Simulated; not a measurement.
`CB(Cl)CF` + NH₃ → `NB(Cl)CF` + CH₄  (ligand exchange at a B–C bond)

Program: an electronic-structure code. Geometries: PBE0-D4/def2-TZVP. ΔE: electronic, gas phase. CCSD(T)/CBS is the MP2 limit (def2-TZVPP, def2-QZVPP) plus CCSD(T) − MP2 in def2-TZVPP, frozen cores. This one scheme is used for every species. DFT in def2-TZVPP. Each species was taken in one conformer, which may not be the lowest.

```tsv
species	r2SCANh-D4 energy (Eh)
`CB(Cl)CF`	-664.11113
NH₃	-56.54572
`NB(Cl)CF`	-680.20033
CH₄	-40.50000
```

(1) Work out ΔE.

Largest T1 diagnostic among the species: 0.011.

Answers

(1) ΔE = (-680.20033) + (-40.50000) − (-664.11113) − (-56.54572) = -0.04348 Eh = -1.18 eV. CCSD(T)/CBS gives -1.16 eV.

At CCSD(T), def2-SVP lies −0.19 eV from the extrapolated value and def2-TZVPP −0.02 eV. In def2-TZVPP, CCSD(T) changes the Hartree–Fock value by +0.05 eV (the triples alone add +0.00 eV) and MP2 changes it by +0.04 eV. Leaving LDA and LC-ωPBE aside and taking each functional with its dispersion term where it has one, the values, not all of them listed here, spread over 0.08 eV, from CAM-B3LYP-D4 to B97M-V. LDA lies −0.05 eV from PBE without D4.

Wall-clock times of runs on species here (4 to 10 atoms): PBE0-D4/def2-TZVPP single point (4 runs), 0.25 to 4.1 s each; PBE0-D4/def2-TZVP vibrational analysis (4 runs), 1.7 s to 2.9 min each. They ran on 2 to 4 threads of various AMD EPYC, Arm Neoverse and Intel Xeon processors (where recorded). Some hosts were shared, and the program was a development build.
